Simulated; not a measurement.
Starting geometry of a relaxation: Mo(O)2(OH), start shape: pyramidal, angles summing to 284°.

```xyz
5

Mo    -0.4727     0.0022     0.8124
O     -1.1667    -1.1999    -0.0550
O     -1.1669     1.2046    -0.0552
O      0.9900     0.0022    -0.1016
H      1.8163    -0.0091    -0.6006
```
Charge 0, spin multiplicity 2.

### Question
Where does a relaxation with PBE0/def2-TZVP with def2 ECPs, unrestricted take it?

### Answer
After 21 energy evaluations the energy has fallen by 49.2 kcal/mol and the intended bonds are there, in a shape that is pyramidal, angles summing to 348°. The end point (C1): minimum.

Final geometry:
```xyz
5

Mo    -0.4837     0.0430     0.3966
O     -1.2855    -1.3759    -0.0120
O     -1.4671     1.3939     0.2257
O      1.3177     0.2527    -0.0610
H      1.9186    -0.3136    -0.5494
```

At the end point <S²> = 0.76. Spin–orbit coupling is left out, which matters for heavy atoms. The multiplicity was held at 2; other spin states were not compared, and one may lie lower. Bonds are judged by distance (1.2 times the sum of covalent radii, 1.32 for bridging hydrogen, 1.5 where pieces are held stiffly; atoms across a flat four-ring of two O, N, S or halogen bridges, and doubly bridged s-block atoms, are not joined).
